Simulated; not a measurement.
The iridium ion Ir2+, 75 electrons, occupied as [Xe] 4f14 5d7. Calculated with a radial shooting solver on a logarithmic mesh with Libxc functionals: Dirac Kohn-Sham, BLYP, spin-unpolarised, spherical densities, point nucleus; open shells fill j = l - 1/2 first.

Normalised radial functions P(r) = r R(r) (large component), r in bohr:

r,5p1/2,5p3/2,5d5/2
0.0008703,0.0070,0.0010,0.0000
0.00134,0.0110,0.0022,0.0000
0.002065,0.0177,0.0049,0.0000
0.00318,0.0292,0.0107,0.0001
0.004899,0.0494,0.0229,0.0004
0.007546,0.0839,0.0472,0.0013
0.01162,0.1389,0.0918,0.0041
0.0179,0.2141,0.1622,0.0127
0.02758,0.2826,0.2443,0.0356
0.04248,0.2635,0.2713,0.0882
0.06543,0.0465,0.1220,0.1793
0.1008,-0.3119,-0.2204,0.2613
0.1552,-0.3508,-0.3747,0.1824
0.2391,0.2574,0.1145,-0.1509
0.3683,0.5784,0.5757,-0.3964
0.5674,-0.2948,-0.0825,-0.0641
0.874,-1.1155,-0.9980,0.5822
1.346,-0.8135,-0.8934,0.8479
2.074,-0.2303,-0.3118,0.6091
3.194,-0.0223,-0.0400,0.2446
4.92,-0.0005,-0.0013,0.0446

5p1/2: eigenvalue -81.935 eV, 3 radial nodes at r = 0.0694, 0.206, 0.509 bohr, <r> = 1.06 bohr, 90 % of the charge inside 1.55 bohr. 5p3/2: eigenvalue -68.330 eV, 3 radial nodes at r = 0.0776, 0.223, 0.549 bohr, <r> = 1.16 bohr, 90 % of the charge inside 1.69 bohr. 5d5/2: eigenvalue -23.640 eV, 2 radial nodes at r = 0.202, 0.593 bohr, <r> = 1.66 bohr, 90 % of the charge inside 2.56 bohr.

The calculation behind this took 0.22 s on one thread (processor not recorded).
